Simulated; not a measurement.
```yaml
crystal:
  periodic: [false, false, false]
  atoms:
    - {symbol: Rb, position_ang: [-1.138872, -0.187843, 2.447129]}
    - {symbol: Rb, position_ang: [0.573746, -2.549620, -0.557869]}
    - {symbol: Rb, position_ang: [-1.185015, 3.437941, -3.532616]}
    - {symbol: Rb, position_ang: [2.213872, 2.332613, -0.563208]}
    - {symbol: I, position_ang: [-1.864235, -3.456100, 1.683647]}
    - {symbol: I, position_ang: [-0.988425, 0.766703, -1.139366]}
    - {symbol: I, position_ang: [2.388928, -0.343693, 1.662284]}
basis:
  gaussian: {orbitals: def2-TZVP, initial_orbitals: start.molden}
magnetization: {spin_polarized: true, initial_magnetization: 1}
hamiltonian: {xc: hse06, dispersion: d4}
scf: {omitted_lower_state_checks: [starts]}
output: {orbitals: {seedname: orbitals}}
```

The file start.molden holds the orbitals of an earlier run on this structure, at another level or in another basis.

```sh
$ dft run in.yaml --threads 4 --pin off --events-out ev --progress --plain --max-ram 4787MiB
```

(1) Does this run fit into the memory that it is given?

Answers

(1) No. It has 282 basis functions, and the program plans for 6 GiB where 5 GiB are given.

The run behind this (7 atoms in its input) lasted 4.4 s of wall time on 4 threads of Arm Neoverse V2. The host was shared with other jobs. The program was a development build.
